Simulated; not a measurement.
## A relaxation, step by step

C2H7GaS, singlet, PBE0-D4/def2-TZVP. Settings:

```yaml
hamiltonian: {xc: pbe0, dispersion: d4}
relax: {f_tol: 0.005, max_steps: 200}
```

Start, a step off a saddle point along its unstable mode:

| atom | x (Å) | y (Å) | z (Å) |
| --- | --- | --- | --- |
| Ga1 | -0.4384 | 0.1714 | -0.5695 |
| C2 | 1.1374 | -0.9972 | 0.0507 |
| S3 | -0.4053 | -0.6054 | -2.5801 |
| H4 | 0.4907 | -1.0316 | -1.6234 |
| C5 | -1.1858 | 1.3479 | 0.7825 |
| H6 | 0.7019 | -1.5536 | 0.8738 |
| H7 | 1.7330 | -1.7418 | -0.5198 |
| H8 | 1.8589 | -0.2614 | 0.3891 |
| H9 | -2.0601 | 1.9076 | 0.4666 |
| H10 | -0.3957 | 2.0403 | 1.0874 |
| H11 | -1.4365 | 0.7236 | 1.6426 |

```json
{"step": "1", "energy less the last (meV)": "1463.5", "largest force component (eV/Å)": "1.418"}
{"step": "2", "energy less the last (meV)": "915.1", "largest force component (eV/Å)": "1.735"}
{"step": "3", "energy less the last (meV)": "578.3", "largest force component (eV/Å)": "1.477"}
{"step": "4", "energy less the last (meV)": "346.5", "largest force component (eV/Å)": "1.028"}
{"step": "5", "energy less the last (meV)": "175.6", "largest force component (eV/Å)": "0.786"}
{"step": "6", "energy less the last (meV)": "51.3", "largest force component (eV/Å)": "0.471"}
{"step": "7", "energy less the last (meV)": "5.0", "largest force component (eV/Å)": "0.200"}
{"step": "8", "energy less the last (meV)": "0.8", "largest force component (eV/Å)": "0.101"}
{"step": "9", "energy less the last (meV)": "0.1", "largest force component (eV/Å)": "0.022"}
{"step": "10", "energy less the last (meV)": "0.0", "largest force component (eV/Å)": "0.006"}
{"step": "11", "energy less the last (meV)": "0.0", "largest force component (eV/Å)": "0.001"}
```

Step 2, positions (Å) and forces (eV/Å):

| atom | x | y | z | Fx | Fy | Fz |
| --- | --- | --- | --- | --- | --- | --- |
| Ga1 | -0.406 | 0.149 | -0.557 | 0.546 | -0.224 | 0.685 |
| C2 | 1.146 | -0.975 | 0.130 | -0.041 | 0.042 | 0.028 |
| S3 | -0.479 | -0.555 | -2.626 | 0.354 | -0.114 | 0.513 |
| H4 | 0.503 | -1.109 | -1.797 | -0.483 | -0.221 | -1.735 |
| C5 | -1.186 | 1.344 | 0.773 | -0.171 | 0.108 | -0.141 |
| H6 | 0.763 | -1.565 | 0.965 | 0.175 | 0.018 | 0.223 |
| H7 | 1.659 | -1.687 | -0.550 | -0.371 | 0.401 | 0.195 |
| H8 | 1.910 | -0.281 | 0.484 | 0.088 | -0.068 | 0.259 |
| H9 | -2.061 | 1.905 | 0.454 | -0.044 | 0.039 | -0.007 |
| H10 | -0.404 | 2.042 | 1.084 | -0.024 | 0.010 | -0.018 |
| H11 | -1.443 | 0.732 | 1.641 | -0.028 | 0.010 | -0.004 |

Step 3, positions (Å) and forces (eV/Å):

```csv
atom,x,y,z,Fx,Fy,Fz
Ga1,-0.365,0.130,-0.509,0.246,-0.132,0.228
C2,1.151,-0.965,0.169,0.111,-0.055,0.130
S3,-0.523,-0.511,-2.614,0.744,-0.378,0.729
H4,0.522,-1.191,-1.973,-0.909,0.249,-1.477
C5,-1.195,1.351,0.770,-0.079,0.027,-0.096
H6,0.790,-1.567,1.005,0.139,0.007,0.172
H7,1.628,-1.658,-0.544,-0.219,0.247,0.136
H8,1.930,-0.289,0.527,0.077,-0.058,0.198
H9,-2.070,1.910,0.446,-0.016,-0.003,-0.053
H10,-0.414,2.049,1.083,-0.045,0.042,0.015
H11,-1.453,0.741,1.640,-0.049,0.055,0.019
```

Step 8, positions (Å) and forces (eV/Å):

```
atom       x       y       z      Fx      Fy      Fz
 Ga1  -0.165   0.027  -0.293   0.007  -0.006  -0.049
  C2   1.334  -1.052   0.370   0.036  -0.019   0.024
  S3  -0.781  -0.216  -2.407  -0.028   0.019  -0.027
  H4   0.151  -1.132  -2.709   0.019  -0.025  -0.002
  C5  -1.210   1.343   0.715  -0.028   0.050   0.101
  H6   1.013  -1.674   1.209  -0.006   0.009   0.000
  H7   1.741  -1.702  -0.405  -0.006  -0.001  -0.007
  H8   2.137  -0.405   0.734  -0.012   0.006   0.002
  H9  -2.024   1.766   0.124   0.024  -0.026  -0.010
 H10  -0.565   2.160   1.049   0.003  -0.003  -0.019
 H11  -1.632   0.885   1.613  -0.009  -0.004  -0.014
```

Last step (11):

```json
{"atom": "Ga1", "x (Å)": "-0.1646", "y (Å)": "0.0295", "z (Å)": "-0.3038"}
{"atom": "C2", "x (Å)": "1.3335", "y (Å)": "-1.0489", "z (Å)": "0.3696"}
{"atom": "S3", "x (Å)": "-0.7811", "y (Å)": "-0.2137", "z (Å)": "-2.4196"}
{"atom": "H4", "x (Å)": "0.1441", "y (Å)": "-1.1416", "z (Å)": "-2.7122"}
{"atom": "C5", "x (Å)": "-1.2058", "y (Å)": "1.3413", "z (Å)": "0.7207"}
{"atom": "H6", "x (Å)": "1.0037", "y (Å)": "-1.6641", "z (Å)": "1.2108"}
{"atom": "H7", "x (Å)": "1.7463", "y (Å)": "-1.7028", "z (Å)": "-0.3989"}
{"atom": "H8", "x (Å)": "2.1296", "y (Å)": "-0.3961", "z (Å)": "0.7368"}
{"atom": "H9", "x (Å)": "-2.0166", "y (Å)": "1.7644", "z (Å)": "0.1274"}
{"atom": "H10", "x (Å)": "-0.5584", "y (Å)": "2.1559", "z (Å)": "1.0556"}
{"atom": "H11", "x (Å)": "-1.6306", "y (Å)": "0.8758", "z (Å)": "1.6135"}
```

Hardware: 8 CPU threads of an Arm Neoverse V1, shared host. Wall time about 23 s.
